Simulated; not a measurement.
Reactions of ClFGeH4Si (`F[SiH](Cl)[GeH3]`).

Calculated with an electronic-structure code (gas phase, PBE0-D4/def2-TZVP geometries, no zero-point term in ΔE). CBS: MP2 limit from def2 TZ/QZ plus the TZ coupled-cluster correction, frozen cores. This one scheme is used for every species. Functionals use def2-TZVPP. def2 core potentials past Kr. For Ge, Te outer-core shells are correlated without core-valence functions, which leaves a few kJ/mol of doubt a bond. Scalar relativity is left out up to krypton. Each species was taken in one conformer, which may not be the lowest.

| reaction | B2PLYP (eV) | ωB97X-V (eV) | CCSD(T)/CBS(def2) (eV) |
| --- | --- | --- | --- |
| `F[SiH](Cl)[GeH3]` + `[OH][GeH3]` → `F[SiH](Cl)[O][GeH3]` + GeH₄ | -1.41 | -1.38 | -1.39 |
| `F[SiH](Cl)[GeH3]` + `OC[TeH]` → `[GeH3][O]C[TeH]` + `F[SiH2]Cl` | -0.13 | -0.10 | -0.09 |
| `F[SiH](Cl)[GeH3]` + HCl → `F[SiH](Cl)Cl` + GeH₄ | -0.99 | -0.97 | -0.95 |
| `F[SiH](Cl)[GeH3]` + `N[SiH2][SiH3]` → `[SiH3][SiH2][NH][GeH3]` + `F[SiH2]Cl` | -0.02 | 0.01 | -0.01 |

Largest T1 diagnostic: 0.012, for `[SiH3][SiH2][NH][GeH3]`.

Wall-clock times of runs on species here (2 to 13 atoms): PBE0-D4/def2-TZVPP single point (11 runs), 0.2 to 7.5 s each; PBE0-D4/def2-TZVP vibrational analysis (9 runs), 1.5 s to 2.3 min each. They ran on 2 to 4 threads of various AMD EPYC, Arm Neoverse and Intel Xeon processors (where recorded). Some hosts were shared, and the program was a development build.
